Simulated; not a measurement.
Species: Ra II. Configuration: [Rn] 7s1. Calculated with a radial shooting solver on a logarithmic mesh with Libxc functionals: Dirac Kohn-Sham, PBEsol, spin-unpolarised, spherical densities, finite nucleus; Fermi nuclear charge, rms radius 5.7211 fm.

Normalised radial functions P(r) = r R(r) (large component), r in bohr:

r           6p3/2
0.002045   0.0034
0.002816   0.0060
0.003879   0.0104
0.005341   0.0179
0.007356   0.0299
0.01013    0.0482
0.01395    0.0736
0.01921    0.1042
0.02646    0.1311
0.03643    0.1350
0.05017    0.0890
0.0691    -0.0199
0.09515   -0.1492
0.131     -0.1825
0.1805    -0.0219
0.2485     0.2203
0.3422     0.2262
0.4713    -0.1136
0.649     -0.4064
0.8938    -0.2000
1.231      0.3742
1.695      0.7710
2.334      0.7119
3.215      0.3925
4.427      0.1309
6.097      0.0237
8.396      0.0019
11.56      0.0001

6p3/2: eigenvalue -20.722 eV, 4 radial nodes at r = 0.0658, 0.186, 0.431, 1.01 bohr, <r> = 2.16 bohr, 90 % of the charge inside 3.13 bohr.

Time and hardware: the calculation behind this took 0.16 s on one thread (processor not recorded).
